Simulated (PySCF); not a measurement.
# Ionisation energy of At³⁺ by level of theory

At³⁺ [Xe] 4f14 5d10 6s2 6p2 [6p1/2^2, M_J = 0] → At⁴⁺ [Xe] 4f14 5d10 6s2 6p1 [6p1/2^1, M_J = 1/2], as a difference of total energies. Calculation: PySCF 2.14, in x2c-TZVPPall-2c; the two-component X2C-1e Hamiltonian. Correlated levels: [Kr] 4d10 4f14 frozen; the 24 highest virtual spinors dropped. "Screened" scales the spin-orbit matrix elements by Boettger's factors to mimic the two-electron term; Breit and QED terms are absent.

Question: Order these methods by the ionisation energy they give, lowest first.
A. GMP2 (spin-free)
B. GHF (screened spin-orbit)
C. GMP2 (screened spin-orbit)
D. GHF (spin-free)

Answer: D (37.138 eV), A (37.773 eV), B (38.590 eV), C (39.416 eV).

The spin-free rows relax to the high-spin LS determinant and lack the spin-orbit shift.

Errors of the correlated levels include the incompleteness of this basis and the frozen core.

The labels give the starting determinants; with spin-orbit coupling the two ends relaxed to ⟨J²⟩ = 0.00, ⟨L²⟩ = 1.53, ⟨S²⟩ = 1.53 and ⟨J²⟩ = 0.76, ⟨L²⟩ = 2.22, ⟨S²⟩ = 0.96.

For comparison: 39.65 eV (semi-empirical (NIST evaluation); NIST Atomic Spectra Database, ionization energies).
